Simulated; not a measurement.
Program: an electronic-structure code. Geometries: PBE0-D4/def2-TZVP. ΔE: electronic, gas phase. CCSD(T)/CBS adds triple-zeta CCSD(T) − MP2 to the extrapolated MP2 energy (def2 sets, frozen cores). DFT in def2-TZVPP. B3LYP here is the variant with VWN-RPA as its local correlation; programs differ in this. For Ge, Se outer-core shells are correlated without core-valence functions, which leaves a few kJ/mol of doubt a bond. Scalar relativity is left out up to krypton. Each species was taken in one conformer, which may not be the lowest.

`[SeH][SiH]1C[SiH2]1` + `[CH2]1[CH2][GeH2]1` → `[SeH][CH]1[CH2][GeH2]1` + `C1[SiH2][SiH2]1`  (formal exchange of groups at the Se–Si bond)

```
             level  ΔE (kJ/mol)  difference from CCSD(T)/CBS
            PBE-D4        108.0                          1.5
         r2SCAN-D4        111.5                          5.0
           PBE0-D4        110.9                          4.4
          B3LYP-D4        106.2                         -0.3
           ωB97X-V        104.8                         -1.7
           ωB97M-V        107.0                          0.5
            B2PLYP        105.7                         -0.8
               PBE        108.6                          2.1
            r2SCAN        111.6                          5.1
              PBE0        111.2                          4.7
             B3LYP        107.2                          0.7
     HF/def2-TZVPP        109.1                          2.6
    MP2/def2-TZVPP        103.3                         -3.2
SCS-MP2/def2-TZVPP        100.5                         -6.0
   CCSD/def2-TZVPP        102.9                         -3.6
CCSD(T)/def2-TZVPP        102.0                         -4.5
     HF/def2-QZVPP        108.8                          2.3
    MP2/def2-QZVPP        105.7                         -0.8
SCS-MP2/def2-QZVPP        102.8                         -3.7
      HF/CBS(def2)        108.7                          2.2
     MP2/CBS(def2)        107.8                          1.3
    CCSD/CBS(def2)        107.4                          0.9
       CCSD(T)/CBS        106.5                            0
```

Largest T1 diagnostic among the species: 0.013.

In def2-TZVPP, CCSD(T) changes the Hartree–Fock value by −7.1 kJ/mol (the triples alone add −0.9 kJ/mol) and MP2 changes it by −5.8 kJ/mol.

CCSD(T)/CBS has its own doubt, a few kJ/mol and more with outer-core shells, so smaller differences from it don't rank the levels.

Wall-clock times of runs on species here (9 to 10 atoms): PBE-D4/def2-TZVPP single point (4 runs), 2.3 to 3 s each; r2SCAN-D4/def2-TZVPP single point (4 runs), 4 to 6.5 s each; wB97X-V/def2-TZVPP single point (4 runs), 6.5 to 11 s each; wB97M-V/def2-TZVPP single point (4 runs), 9 to 16 s each; PBE0-D4/def2-TZVP relaxation (4 runs), 18 to 46 s each; CCSD(T)/def2-TZVPP single point (4 runs), 31 s to 4.5 min each. They ran on 2 to 4 threads of AMD EPYC 7B13 or Arm Neoverse V1. The hosts were shared with other jobs. The program was a development build.
